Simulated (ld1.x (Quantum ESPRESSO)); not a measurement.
**Logarithmic derivatives: Ag, RRKJ**

ld1.x (Quantum ESPRESSO) 7.5 input, shortened:

```
&input
   title='Ag', zed=47., rel=1, dft='PBE', iswitch=3,
   config='[Kr] 4d10 5s1 5p0'
 /
 &inputp
   pseudotype=2, tm=.false., rho0=0.01, lloc=-1, rcloc=1.15,
   nlcc=.true., new_core_ps=.true., rcore=0.80
 /
3
4S  1  0   2.00   0.00  1.10  1.10  0.0
4P  2  1   6.00   0.00  1.55  1.55  0.0
4D  3  2  10.00   0.00  1.65  1.65  0.0
 &test
   configts(1)='4s2 4p6 4d10 5s1 5p0'
 /
```

Occupied shells without a wave of their own: 5s. They enter only through the test configuration that unscreens the potential, and ld1.x also counts them in the model core charge.

The phase is arctan(r·u′/u) with u = r·R(r), unwrapped; energies in Ry, scanned from -9 to 5 Ry. A pole is an energy at which the radial function vanishes at the test radius. The pseudo phase is shifted by a multiple of π to meet the all-electron one at the reference energy, and phase errors are pseudo minus all-electron; the curves can meet again beyond the range given. Levels narrower than the energy grid can be missing from the lists of poles.

```csv
channel,radius (bohr),reference energy (Ry),"poles, all-electron","poles, pseudo",unbroken range about the reference energy with phases within 0.05 rad,phase error 1 Ry above the reference energy (rad)
s,1.81,-6.99,-6.72,-6.72,below 0.4,-0.000
p,1.81,-4.30,-3.82,-3.82,below 1.4,-0.001
d,1.81,-0.55,0.74,0.75,the whole range,+0.001
```

ld1.x takes every shell without a wave as core, so the model core holds the 5s electrons as well and exchange and correlation see them twice. This cancels in the reference configuration, but the file is broken for other ones, and its errors say nothing about a proper core correction.

Phases in the s channel:

```csv
E (Ry),all-electron,pseudo
-9.00,1.324,1.324
-8.76,1.312,1.312
-8.52,1.297,1.296
-8.28,1.275,1.275
-8.04,1.244,1.243
-7.80,1.188,1.188
-7.56,1.067,1.066
-7.32,0.581,0.580
-7.08,-1.095,-1.095
-6.84,-1.504,-1.504
-6.60,-1.616,-1.616
-6.36,-1.669,-1.669
-6.12,-1.701,-1.701
-5.88,-1.723,-1.723
-5.64,-1.740,-1.741
-5.40,-1.755,-1.755
-5.16,-1.768,-1.768
-4.92,-1.779,-1.780
-4.68,-1.790,-1.791
-4.44,-1.801,-1.802
-4.20,-1.812,-1.812
-3.96,-1.822,-1.823
-3.72,-1.834,-1.835
-3.48,-1.845,-1.847
-3.24,-1.857,-1.859
-3.00,-1.871,-1.872
-2.76,-1.885,-1.887
-2.52,-1.900,-1.903
-2.28,-1.917,-1.920
-2.04,-1.935,-1.939
-1.80,-1.956,-1.961
-1.56,-1.979,-1.985
-1.32,-2.006,-2.013
-1.08,-2.036,-2.046
-0.84,-2.072,-2.084
-0.60,-2.114,-2.129
-0.36,-2.163,-2.183
-0.12,-2.224,-2.250
0.12,-2.297,-2.333
0.36,-2.389,-2.438
0.60,-2.504,-2.571
0.84,-2.647,-2.739
1.08,-2.824,-2.944
1.32,-3.033,-3.179
1.56,-3.262,-3.422
1.80,-3.489,-3.647
2.04,-3.693,-3.838
2.28,-3.864,-3.991
2.52,-4.003,-4.112
2.76,-4.113,-4.208
3.00,-4.201,-4.284
3.24,-4.272,-4.346
3.48,-4.330,-4.397
3.72,-4.379,-4.440
3.96,-4.419,-4.476
4.20,-4.454,-4.508
4.44,-4.484,-4.535
4.68,-4.510,-4.559
4.92,-4.532,-4.581
```

Timing: the calculation behind this took 2.8 s (wall time) on one thread (processor not recorded).
